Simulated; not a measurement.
Results at the PBE0-D4/def2-TZVP geometry: HOMO energy (ωB97M-V/def2-TZVPP) -9.95 eV; HOMO–LUMO gap (B3LYP/def2-TZVPP) 6.47 eV; size of the dipole moment (PBE/def2-TZVPP) 1.06 D.

Each molecule was computed in one conformer, which needn't be the lowest.

Which molecule gave them?
A. `CC[O][Ti]([OH])([O]CC)[O]CC`
B. `CC[N](C)[Ti]([F])([F])[N](C)CC`
C. `[OH][Ti]([OH])([SeH])[SeH]`
D. `[NH2][Ti]([NH2])([NH2])[F]`

A. The others give `[NH2][Ti]([NH2])([NH2])[F]`: -9.60, 5.70, 2.06; `[OH][Ti]([OH])([SeH])[SeH]`: -8.79, 4.04, 2.65; `CC[N](C)[Ti]([F])([F])[N](C)CC`: -8.44, 4.12, 2.99.

B3LYP here is the variant with VWN-RPA as its local correlation; programs differ in this.

Wall-clock time of a run on species here: PBE0-D4/def2-TZVP vibrational analysis, 3.1 min. It ran on 4 threads of Arm Neoverse V1. Shared host; development build.
